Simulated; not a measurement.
Reactions of CH$_{7}$AsOSi, SMILES `O[SiH2]C[AsH2]`.

Gas-phase electronic energies from the program, PBE0-D4/def2-TZVP geometries. CBS: MP2 limit from def2 TZ/QZ plus the TZ coupled-cluster correction, frozen cores. This one scheme is used for every species. Functionals use def2-TZVPP. B3LYP here is the variant with VWN-RPA as its local correlation; programs differ in this. No spin–orbit coupling; open shells (•) take unrestricted orbitals. For As outer-core shells are correlated without core-valence functions, which leaves a few kJ/mol of doubt a bond. Scalar relativity is left out up to krypton. Each species was taken in one conformer, which may not be the lowest.

```tsv
reaction	CCSD(T)/CBS(def2) (kcal/mol)
`O[SiH2]C[AsH2]` + CH₄ → `C[SiH2]C[AsH2]` + H₂O	24.0
`O[SiH2]C[AsH2]` → `OC[AsH2]` + `[SiH2]`	?
`O[SiH2]C[AsH2]` → `[AsH2]`• + `[CH2][SiH2]O`•	68.9
`O[SiH2]C[AsH2]` + `BC` → `B[AsH2]` + `CC[SiH2]O`	2.1
```

Task: Fill in the missing values. (Best estimate.)

Result: the program gave: `O[SiH2]C[AsH2]` → `OC[AsH2]` + `[SiH2]`: +104.8 kcal/mol.

Largest T1 diagnostic: 0.014, for `[SiH2]`.

Wall-clock times of runs on species here: PBE0-D4/def2-TZVP vibrational analysis (9 runs), 0.8 to 98 s each. They ran on 2 to 4 threads of various AMD EPYC, Arm Neoverse and Intel Xeon processors (where recorded). Some shared hosts; development build.
